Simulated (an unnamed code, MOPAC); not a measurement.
System: KCl, net charge 0, singlet state. SMILES: [Cl][K]
Coordinates optimised at B3LYP-D3(BJ)/def2-TZVP (unnamed code):
```xyz
2

K      0.0000     0.0000    -1.2757
Cl     0.0000     0.0000     1.4258
```

Wanted: vertical ionisation energy to the doublet, in eV. Terms: open shells spin-unrestricted; each state is the SCF solution reached for its charge and spin; six Cartesian d functions in 6-31G* and its kin unless marked 5d; non-relativistic; spin-orbit terms left out. Ab initio and DFT rows: single points at B3LYP-D3(BJ) geometries (unnamed code). Semi-empirical rows: differences of heats of formation at the shared geometry for vertical values.

```
species            coefficient  E at B3LYP/6-31G* (unnamed code), Eh  E at B3LYP/def2-TZVPD (unnamed code), Eh  heat of formation at PM6 (MOPAC), kcal/mol
-----------------  -----------  ------------------------------  ----------------------------------  ------------------------------------------
charge 1, doublet           +1                     -1059.85896                         -1059.92418                                      134.94
charge 0, singlet           -1                     -1060.18166                         -1060.24661                                      -53.22
```

 1 Eh = 27.2114 eV and 1 eV = 23.0605 kcal/mol.

**Question.** Work the quantity out at each level.

**Answer.** 
- B3LYP/6-31G*: the sum of coefficient times E is 0.32270 Eh, or 8.781 eV. Result: 8.78 eV.
- B3LYP/def2-TZVPD: the sum of coefficient times E is 0.32243 Eh, or 8.774 eV. Result: 8.77 eV.
- PM6: the sum of coefficient times heat of formation is 188.16 kcal/mol, or 8.16 eV.
